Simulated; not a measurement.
Program: an electronic-structure code. Geometries: PBE0-D4/def2-TZVP. ΔE: electronic, gas phase. CCSD(T)/CBS adds triple-zeta CCSD(T) − MP2 to the extrapolated MP2 energy (def2 sets, frozen cores). Functionals use def2-TZVPP. For Ge outer-core shells are correlated without core-valence functions, which leaves a few kJ/mol of doubt a bond. Scalar relativity is left out up to krypton. One conformer a species, not always the lowest.

Reaction (cleavage of the Al–B bond): `C[B]([GeH3])[AlH][F]` + `[SiH3]S` → `[F][AlH][S][SiH3]` + `C[BH][GeH3]`

```tsv
level	ΔE (kcal/mol)	difference from CCSD(T)/CBS
LDA (SPW92)	-33.0	2.4
revPBE-D4	-32.6	2.8
B97M-V	-35.5	-0.1
PBE0-D4	-34.1	1.3
r2SCAN0-D4	-36.4	-1.0
CAM-B3LYP-D4	-34.9	0.5
ωB97X-V	-34.8	0.6
ωB97M-V	-35.7	-0.3
PBE0	-34.1	1.3
r2SCAN0	-36.5	-1.1
LC-ωPBE	-34.7	0.7
RPA@PBE/def2-TZVPP	-32.9	2.5
MP2/def2-SVP	-35.3	0.1
CCSD/def2-TZVPP	-34.8	0.6
MP2/CBS(def2)	-37.8	-2.4
CCSD/CBS(def2)	-35.5	-0.1
CCSD(T)/CBS	-35.4	0
```

**Question.** What do rigid-rotor, harmonic-oscillator terms from PBE0-D4/def2-TZVP frequencies (298.15 K, 1 bar) make of the CCSD(T)/CBS value? (Estimate.)

**Answer.** The program gave: ΔZPE = +1.1 kcal/mol, ΔH = -34.6 kcal/mol, ΔS = -3 J/(mol·K), ΔG = -34.4 kcal/mol. Modes under 50 cm⁻¹ make the entropy rough.

Largest T1 diagnostic among the species: 0.013.

Leaving LDA and LC-ωPBE aside and taking each functional with its dispersion term where it has one, the values spread over 3.8 kcal/mol, from r2SCAN0-D4 to revPBE-D4. From BLYP to BHLYP (50 % exact exchange), in def2-TZVPP and without D4, ΔE moves by −2.9 kcal/mol.

CCSD(T)/CBS has its own doubt, a few kJ/mol and more with outer-core shells, so smaller differences from it don't rank the levels.

Wall-clock times of runs on species here (6 to 12 atoms): revPBE-D4/def2-TZVPP single point (4 runs), 1.2 to 3.4 s each; CCSD(T)/def2-SVP single point (4 runs), 0.45 to 15 s each; B97M-V/def2-TZVPP single point (4 runs), 4.8 to 15 s each; PBE0-D4/def2-TZVP vibrational analysis (4 runs), 28 s to 4.2 min each. They ran on 2 to 4 threads of Arm Neoverse V1 (where recorded). Some hosts were shared with other jobs. The program was a development build.
